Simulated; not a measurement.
Results of a calculation; reference values are marked as such.
Question: Coulomb parameter of the 6d shell of neutral dubnium in the model configuration [Rn] 5f14 6d1 7s2 7p2, as a second difference U = [E(n + 0.25) + E(n - 0.25) - 2 E(n)] / (0.25)^2 with all orbitals relaxed. "Bare": the charge of the atom changes with n. "Screened": the 7p shell takes up the change at fixed total charge, which measures U(6d,6d) + U(7p,7p) - 2 U(6d,7p). Level of theory: Dirac Kohn-Sham, PBE, spin-unpolarised, spherical densities, finite nucleus; open shells are shared between the two j in proportion to 2j + 1; Fermi nuclear charge, rms radius 5.96 fm (estimated from 0.836 A^(1/3) + 0.57 fm) (a radial shooting solver on a logarithmic mesh with Libxc functionals). Estimate both.

Answer: U(bare) = 7.397 eV, U(screened by 7p) = 1.286 eV. The step up makes a negative ion, whose loosely bound charge lowers the bare value.

Cost: 5 timed runs behind this took 0.25 s of wall time each, on one thread (processor not recorded).
